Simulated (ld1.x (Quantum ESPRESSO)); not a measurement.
# Pseudopotential generation for zirconium (Zr): ultrasoft, PBEsol, fully relativistic.

The input file (ld1.x (Quantum ESPRESSO) 7.5):

```
&input
   title='Zr', zed=40., rel=2, dft='PBESOL', iswitch=3,
   config='[Kr] 4d3 5s1 5p0', rel_dist='average',
   nld=5, rlderiv=3.25, eminld=-6.0, emaxld=5.0, deld=0.02
 /
 &inputp
   pseudotype=3, tm=.true., lloc=-1, rcloc=2.60,
   nlcc=.true., new_core_ps=.true., rcore=1.55,
   which_augfun='PSQ', rmatch_augfun=1.25,
   file_pseudopw='Zr.UPF', file_wfcaegen='ae.wfc', file_wfcncgen='nc.wfc', file_beta='beta', file_chi='chi', file_wfcusgen='us.wfc'
 /
6
4S  1  0   2.00   0.00  1.75  1.90  0.0
5S  2  0   1.00   0.00  1.75  1.90  0.0
4P  2  1   6.00   0.00  2.40  3.00  0.0
5P  3  1   0.00   0.00  2.40  3.00  0.0
4D  3  2   3.00   0.00  1.50  1.95  0.0
4D  3  2   0.00   3.05  1.50  1.95  0.0
 &test
   configts(1)='4s2 4p6 4d3 5s1 5p0'
 /
```

Command:

```bash
ld1.x < Zr.in > Zr.out
```

Output (shortened: banner, matrices, multipoles, cross overlaps and the repeated all-electron block are left out):

```
[... start of the log left out ...]

     Wfc 4S LC norm =  0.99976573 SC norm =  0.00023426 missing  0.00000001

     Wfc 5S LC norm =  0.99997517 SC norm =  0.00002309 missing  0.00000174

     Wfc 4P LC norm =  0.99980955 SC norm =  0.00019044 missing  0.00000002

     Wfc 4P LC norm =  0.99981717 SC norm =  0.00018277 missing  0.00000006

     Wfc 5P LC norm =  0.99998778 SC norm =  0.00001194 missing  0.00000028

     Wfc 5P LC norm =  0.99998840 SC norm =  0.00000925 missing  0.00000235

     Wfc 4D LC norm =  0.99993127 SC norm =  0.00006871 missing  0.00000002

     Wfc 4D LC norm =  0.99993305 SC norm =  0.00006461 missing  0.00000234
      Wfc-us  4S rcutus= 1.889  Estimated cut-off energy=    15.17 Ry
      Wfc-us  5S rcutus= 1.889  Estimated cut-off energy=    30.37 Ry
      Wfc-us  4P rcutus= 2.963  Estimated cut-off energy=    10.19 Ry
      Wfc-us  4P rcutus= 2.963  Estimated cut-off energy=    10.14 Ry
      Wfc-us  5P rcutus= 2.963  Estimated cut-off energy=     7.86 Ry
      Wfc-us  5P rcutus= 2.963  Estimated cut-off energy=     7.80 Ry
      Wfc-us  4D rcutus= 1.937  Estimated cut-off energy=    29.95 Ry
      Wfc-us  4D rcutus= 1.937  Estimated cut-off energy=    29.92 Ry
      Wfc-us  4D rcutus= 1.937  Estimated cut-off energy=    50.72 Ry
      Wfc-us  4D rcutus= 1.937  Estimated cut-off energy=    50.40 Ry

     Q pseudized with Bessel functions
     Expected ecutrho=     268.5640 due to l1=  2   l2=  2

 %%%%%%%%%%%%%%%%%%%%%%%%%%%%%%%%%%%%%%%%%%%%%%%%%%%%%%%%%%%%%%%%%%%%%%%%%%%%%%
     Error in routine chargeps (1):
     negative rho
 %%%%%%%%%%%%%%%%%%%%%%%%%%%%%%%%%%%%%%%%%%%%%%%%%%%%%%%%%%%%%%%%%%%%%%%%%%%%%%

     stopping ...
```

The run stopped because the spherical valence density built from the smooth waves and the augmentation charge turned negative at some radius.

The run took about 0.87 s on one core of a shared server CPU.
